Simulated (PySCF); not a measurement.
Compound: C4H4F2Ge.
Geometry (GFN2-xTB, Å), atoms numbered from 1 in this order:
```xyz
11
C4H4F2Ge angstrom
F      2.504   -0.895    0.001
C      1.255   -0.401   -0.009
C      0.936    0.879   -0.231
F      1.834    1.846   -0.474
Ge    -1.010    1.073   -0.138
C     -1.083   -0.843    0.230
C      0.162   -1.331    0.240
H     -1.454    1.981    0.964
H     -1.611    1.525   -1.432
H     -1.943   -1.465    0.405
H      0.416   -2.366    0.418
```

The closed-shell SCF was solved with PySCF and density fitting under several settings on one GFN2-xTB geometry (grid level 2 and gas phase unless stated).

```json
{"settings": "BP86/6-311G**, grid level 1", "basis functions": "176", "SCF cycles": "13", "E (Eh)": "-2431.7699", "HOMO (eV)": "-5.58", "LUMO (eV)": "-2.43", "dipole (D)": "2.30"}
{"settings": "mPW1PW91/pcSseg-1, fitting basis def2-universal-jkfit, energy threshold 1e-08 Eh", "basis functions": "163", "SCF cycles": "10", "E (Eh)": "-2431.2801", "HOMO (eV)": "-6.79", "LUMO (eV)": "-1.64", "dipole (D)": "2.78"}
{"settings": "BHandHLYP/def2-TZVP, IEF-PCM water", "basis functions": "258", "SCF cycles": "12", "E (Eh)": "-2431.4086", "HOMO (eV)": "-7.60", "LUMO (eV)": "-0.39", "dipole (D)": "3.71"}
```

Task: Estimate the row for these settings: B97-D/aug-cc-pVDZ.

Result: 
```tsv
settings	basis functions	SCF cycles	E (Eh)	HOMO (eV)	LUMO (eV)	dipole (D)
B97-D/aug-cc-pVDZ	210	14	-2432.2695	-5.57	-2.35	2.48
```

Task: Over all rows, what range does the HOMO–LUMO gap span?

Result: From 3.15 eV (BP86/6-311G**, grid level 1) to 7.21 eV (BHandHLYP/def2-TZVP, IEF-PCM water). The functional of the narrowest has no exact exchange, that of the widest 50 % exact exchange.

Task: And the dipole moment?

Result: From 2.30 D (BP86/6-311G**, grid level 1) to 3.71 D (BHandHLYP/def2-TZVP, IEF-PCM water); the largest is 1.61 times the smallest, and the median is 2.63 D.

Whole jobs, the steps after the SCF included, on an AMD EPYC 9R14 with one thread, no GPU, on a shared host:

| settings | work after the SCF | wall time | peak memory |
| --- | --- | --- | --- |
| BP86/6-311G**, grid level 1 | shieldings, ring-centre shieldings, density and orbital grids written | 21 s | 0.72 GiB |
| mPW1PW91/pcSseg-1, fitting basis def2-universal-jkfit, energy threshold 1e-08 Eh | spin–spin couplings from 10 perturbed nuclei, spin–dipole term for 2 of them | 17 s | 0.86 GiB |
| BHandHLYP/def2-TZVP, IEF-PCM water | spin–spin couplings from 10 perturbed nuclei, spin–dipole term for 2 of them | 45 s | 1.2 GiB |
| B97-D/aug-cc-pVDZ | spin–spin couplings from 10 perturbed nuclei, spin–dipole term for 2 of them | 33 s | 0.74 GiB |

B97-D ran without the empirical dispersion term, which would shift the total energy alone. Cycle counts include a coarse-grid stage where the run had one. All basis functions are spherical, in the Pople sets too. The species at its GFN2-xTB geometry.
